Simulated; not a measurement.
Problem. The fermium ion Fm+, 99 electrons, occupied as [Rn] 5f12 7s1. Method: Dirac Kohn-Sham, PBE, spin-unpolarised, spherical densities, finite nucleus; open shells fill j = l - 1/2 first; Fermi nuclear charge, rms radius 5.89 fm (estimated from 0.836 A^(1/3) + 0.57 fm); computed with a radial shooting solver on a logarithmic mesh with Libxc functionals.

Spin-orbit splittings of the eigenvalues, e(l+1/2) - e(l-1/2), with zeta = 2 splitting/(2l+1) and mean radii in bohr:

shell  occ.  splitting (eV)  zeta (eV)  <r> j=l-1/2  <r> j=l+1/2
2p        6            5846       3897      0.03950      0.05089
3p        6            1376      917.4       0.1208       0.1412
3d       10           264.4      105.8       0.1211       0.1270
4p        6           373.6      249.0       0.2760       0.3147
4d       10           66.33      26.53       0.3084       0.3195
4f       14           18.42      5.263       0.3022       0.3075
5p        6               ?          ?       0.5844       0.6659
5d       10           14.29      5.714       0.7283       0.7562
5f       12           1.956     0.5588        1.100        1.146
6p        6           14.60      9.736        1.403        1.690

Estimate the 5p splitting.

Solution. 96.65 eV (zeta = 64.43 eV).

Timing: the calculation behind this took 0.23 s of wall time on one thread (processor not recorded).
